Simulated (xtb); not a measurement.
xtb input (GFN2-xTB):

```bash
xtb mol.xyz --gfn 2 --ohess tight --chrg -1 --uhf 0
```
mol.xyz:
```
5

N     -0.48805371     0.15709418     0.02986873
C      0.86304539     0.30156248    -0.12749744
O      1.57926218    -0.65894462    -0.17750598
H     -0.86377835    -0.77065417     0.14596252
H     -1.05042749     0.98284250     0.07881744
```

End of the output:

```
optimized geometry written to: xtbopt.xyz

           -------------------------------------------------
          | TOTAL ENERGY              -10.233795698321 Eh   |
          | TOTAL ENTHALPY            -10.200455111485 Eh   |
          | TOTAL FREE ENERGY         -10.229670131331 Eh   |
          | GRADIENT NORM               0.000179698630 Eh/α |
          | HOMO-LUMO GAP               3.130308199761 eV   |
           -------------------------------------------------

------------------------------------------------------------------------
------------------------------------------------------------------------
 total:
 SCF:
 ANC optimizer:
 analytical hessian:
```
